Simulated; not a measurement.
Results of a calculation; reference values are marked as such.
All-electron atom: the tantalum ion Ta2+ in [Xe] 4f14 5d3.

Code: a radial shooting solver on a logarithmic mesh with Libxc functionals. Model: Dirac Kohn-Sham, BLYP, spin-unpolarised, spherical densities, point nucleus; open shells are shared between the two j in proportion to 2j + 1.

Energy parts (eV):
part                       energy
total                  -425204.56
kinetic                 477455.39
electron-nucleus      -1059500.12
Hartree                 165490.91
exchange-correlation     -8650.74

Orbitals (lengths in bohr, moments of r in powers of bohr; <r^-3> diverges for s and p1/2; r(max) is where P^2 peaks; r(90%) holds 90 % of the orbital's charge):
| orbital | occ. | eigenvalue (eV) | r(90%) | r(max) | <r^-3> | <r^2> | small-component weight |
|---|---|---|---|---|---|---|---|
| 1s1/2 | 2 | -67302.12 | 0.0340 | 0.01167 | - | 0.0004785 | 7.56e-02 |
| 2s1/2 | 2 | -11568.29 | 0.122 | 0.06703 | - | 0.007314 | 1.71e-02 |
| 2p1/2 | 2 | -11055.84 | 0.108 | 0.04992 | - | 0.005232 | 1.72e-02 |
| 2p3/2 | 4 | -9785.111 | 0.118 | 0.05665 | 15580 | 0.006435 | 1.55e-02 |
| 3s1/2 | 2 | -2661.634 | 0.300 | 0.1889 | - | 0.04785 | 5.61e-03 |
| 3p1/2 | 2 | -2434.086 | 0.292 | 0.1770 | - | 0.04397 | 5.55e-03 |
| 3p3/2 | 4 | -2160.539 | 0.312 | 0.1908 | 3503 | 0.05060 | 5.08e-03 |
| 3d3/2 | 4 | -1776.637 | 0.285 | 0.1496 | 604.3 | 0.03932 | 4.97e-03 |
| 3d5/2 | 6 | -1717.057 | 0.291 | 0.1535 | 516.4 | 0.04114 | 4.84e-03 |
| 4s1/2 | 2 | -554.7392 | 0.659 | 0.4292 | - | 0.2377 | 1.84e-03 |
| 4p1/2 | 2 | -460.9848 | 0.676 | 0.4294 | - | 0.2458 | 1.75e-03 |
| 4p3/2 | 4 | -397.9543 | 0.724 | 0.4587 | 807.2 | 0.2818 | 1.57e-03 |
| 4d3/2 | 4 | -244.0004 | 0.776 | 0.4563 | 121.4 | 0.3096 | 1.38e-03 |
| 4d5/2 | 6 | -232.4243 | 0.793 | 0.4656 | 101.6 | 0.3234 | 1.33e-03 |
| 4f5/2 | 6 | -41.1555 | 1.06 | 0.4385 | 17.78 | 0.5109 | 9.13e-04 |
| 4f7/2 | 8 | -39.1724 | 1.08 | 0.4436 | 16.92 | 0.5300 | 8.91e-04 |
| 5s1/2 | 2 | -88.2915 | 1.59 | 0.9889 | - | 1.363 | 3.99e-04 |
| 5p1/2 | 2 | -61.1402 | 1.78 | 1.065 | - | 1.686 | 3.24e-04 |
| 5p3/2 | 4 | -52.3564 | 1.94 | 1.151 | 110.1 | 1.992 | 2.76e-04 |
| 5d3/2 | 1.2 | -18.7098 | 3.06 | 1.530 | 7.512 | 4.556 | 1.24e-04 |
| 5d5/2 | 1.8 | -18.0182 | 3.16 | 1.577 | 6.097 | 4.842 | 1.16e-04 |

The highest occupied level is 5d5/2 at -18.018 eV. For comparison, the ionisation energy in NIST's Atomic Spectra Database is 23 eV (theoretical). In exact Kohn-Sham theory the highest level is minus the ionisation energy, but local and semilocal functionals leave it too shallow, through self-interaction and a potential that decays too fast; potentials with the right tail come closer.

Beside tabulated values, note that spin-unpolarised runs miss the spin-polarisation part of the exchange energy of open shells.

The run behind this needed 0.25 s (wall time) on one thread (processor not recorded).
